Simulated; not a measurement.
Two isomers of CH6Cl2Si2: A = `[SiH3]C[SiH](Cl)Cl`, B = `[SiH3]C([SiH3])(Cl)Cl`.

Program: an electronic-structure code. Geometries: PBE0-D4/def2-TZVP. ΔE: electronic, gas phase. CBS: MP2 limit from def2 TZ/QZ plus the TZ coupled-cluster correction, frozen cores. Functionals use def2-TZVPP. B3LYP here is the variant with VWN-RPA as its local correlation; programs differ in this. One conformer a species, not always the lowest.

A:

Z-matrix (Å, degrees):
```
Si
C 1 1.881
H 1 1.483 2 110.3
H 1 1.486 2 109.7 3 120.3
H 1 1.487 2 109.9 3 -120.3
Si 2 1.845 1 114.8 3 73.7
H 2 1.096 1 109.0 3 -165.9
H 2 1.095 1 109.2 3 -49.0
Cl 6 2.049 2 110.6 1 -176.0
Cl 6 2.049 2 109.9 1 -56.2
H 6 1.477 2 112.6 1 63.8
```

B:

Z-matrix (Å, degrees):
```
Si
C 1 1.897
H 1 1.484 2 108.2
H 1 1.481 2 108.3 3 120.4
H 1 1.484 2 108.2 3 -119.2
Si 2 1.897 1 116.1 3 59.6
Cl 2 1.790 1 107.5 3 -180.0
Cl 2 1.790 1 107.5 3 -60.8
H 6 1.481 2 108.3 1 180.0
H 6 1.484 2 108.2 1 -59.6
H 6 1.484 2 108.2 1 59.6
```

Q: Which is lower in electronic energy at CCSD(T)/CBS, and by how much? (Best estimate.)

A: the program gave: A, by 85.9 kcal/mol.

Q: Give E(B) − E(A) in kcal/mol with B3LYP, CCSD(T)/def2-TZVPP, PBE-D4, B2PLYP, MP2/def2-TZVPP, ωB97M-V, r2SCAN-D4. (Best estimate.)

A: Computed: B3LYP 85.9, CCSD(T)/def2-TZVPP 85.3, PBE-D4 82.5, B2PLYP 86.5, MP2/def2-TZVPP 87.4, ωB97M-V 86.9, r2SCAN-D4 87.5. None reverses the order clearly.

Largest T1 diagnostic: 0.011.

From PBE to PBE0 (25 % exact exchange), in def2-TZVPP and without D4, E(B) − E(A) moves by +3.7 kcal/mol. In def2-TZVPP, CCSD(T) changes the Hartree–Fock value by −6.5 kcal/mol (the triples alone add −1.6 kcal/mol) and MP2 changes it by −4.4 kcal/mol.

Wall times of runs on species here (11 atoms): PBE-D4/def2-TZVPP single point (2 runs), 3.4 to 3.9 s each; PBE0-D4/def2-TZVPP single point (2 runs), 5.5 to 6 s each; B97M-V/def2-TZVPP single point, 15 s; wB97M-V/def2-TZVPP single point (2 runs), 18 to 20 s each; PBE0-D4/def2-TZVP vibrational analysis, 4 min; CCSD(T)/def2-TZVPP single point (2 runs), 4 to 4.6 min each. They ran on 4 threads of Arm Neoverse V1. The hosts were shared, so the times are rough. The program was a development build.
